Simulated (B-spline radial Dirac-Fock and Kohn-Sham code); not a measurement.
## Scattering functions of Dy⁺

System: Dy⁺, configuration 1s2 2s2 2p6 3s2 3p6 3d10 4s2 4p6 4d10 4f10 5s2 5p6 6p1 (an excited configuration).

Model: Dirac-Fock densities. Program: an atomic code on a B-spline grid. f₀ is the Fourier transform of the spherical electron density, S the Waller-Hartree incoherent function, and s = sin θ/λ.

```csv
s (Å⁻¹),f₀,S
0,65.000,0.000
0.05,63.896,1.425
0.1,61.438,3.741
0.15,58.474,6.292
0.2,55.153,8.912
0.25,51.662,11.383
0.3,48.243,13.685
0.35,45.052,15.834
0.4,42.143,17.827
0.45,39.513,19.658
0.5,37.127,21.337
0.6,32.950,24.336
0.7,29.396,27.012
0.8,26.366,29.465
0.9,23.819,31.737
1,21.718,33.856
1.1,20.008,35.842
1.2,18.620,37.697
1.4,16.520,40.994
1.6,14.913,43.716
1.8,13.492,45.923
2,12.140,47.732
2.5,9.115,51.168
3,6.978,53.694
3.5,5.722,55.652
4,4.996,57.204
5,4.059,59.476
6,3.236,60.989
```

f₀ starts at the number of electrons, 65, and has fallen to half at s ≈ 0.61 Å⁻¹. The sum of ⟨r²⟩ over the electrons is 66.12 bohr².

Values without a named source are computed, but for edge energies of neutral atoms, which are taken from tables.
